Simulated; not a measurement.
Results of a calculation; reference values are marked as such.
Polarisability of the seaborgium ion Sg3+, [Rn] 5f14 6d3, at imaginary frequency. Level of theory: scalar-relativistic Kohn-Sham, LDA (Slater exchange, Perdew-Wang correlation), spin-unpolarised, spherical densities, finite nucleus; Fermi nuclear charge, rms radius 5.97 fm (estimated from 0.836 A^(1/3) + 0.57 fm) (a radial shooting solver on a logarithmic mesh with Libxc functionals). Response by self-consistent Sternheimer equations with the Hartree and adiabatic LDA kernel, the relativistic mass of each level held fixed and spin-orbit coupling left out.

| w (hartree) | alpha1(iw) (bohr^3) |
|---|---|
| 0.00266 | 10.81 |
| 0.0143 | 10.80 |
| 0.0360 | 10.76 |
| 0.0697 | 10.63 |
| 0.118 | 10.31 |
| 0.186 | 9.720 |
| 0.280 | 8.797 |
| 0.413 | 7.603 |
| 0.605 | 6.260 |
| 0.892 | 4.869 |
| 1.35 | 3.508 |
| 2.12 | 2.266 |
| 3.59 | 1.244 |
| 6.94 | 0.5165 |
| 17.5 | 0.1210 |

Static values: alpha1 = 10.81 bohr^3 (1.602 angstrom^3; uncoupled 17.17). C6 = 73.08, triple-dipole C9 = 508.1 atomic units. One-pole (London) frequency 4 C6 / (3 alpha1^2) = 0.834 hartree, against 1.084 for minus the highest occupied eigenvalue.

Run time: the calculation behind this took 1.2 s of wall time on one thread (processor not recorded).
